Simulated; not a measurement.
Problem. Species: Po. Configuration: [Hg] 6p3 7d1 (not the ground configuration). Method: scalar-relativistic Kohn-Sham, SCAN, spin-unpolarised, spherical densities, finite nucleus; meta-GGA in the generalised Kohn-Sham scheme; Fermi nuclear charge, rms radius 5.5628 fm; computed with a radial shooting solver on a logarithmic mesh with Libxc functionals. Some entries of the table are withheld. Estimate them.

orbital,occ.,eigenvalue (eV),<r> (bohr)
1s,2,-93325.98,0.01554
2s,2,-16881.06,0.06536
2p,6,(1),0.05967
3s,2,-4116.141,0.1686
3p,6,-3406.344,(2)
3d,10,(3),(4)
4s,2,-969.5132,0.3699
4p,6,-735.9829,0.3950
4d,10,-471.1228,0.4142
4f,14,-181.5412,0.4291
5s,2,-181.4641,0.8112
5p,6,-115.1488,0.9207
5d,10,(5),1.172
6s,2,-23.2653,2.018
6p,3,-11.0817,2.630
7d,1,-0.5630,16.60

Solution. 
(1) 2p eigenvalue (eV): -14400.77
(2) 3p <r> (bohr): 0.1710
(3) 3d eigenvalue (eV): -2701.796
(4) 3d <r> (bohr): 0.1552
(5) 5d eigenvalue (eV): -40.4948

Cost: the calculation behind this took 0.18 s (wall time) on one thread (processor not recorded).
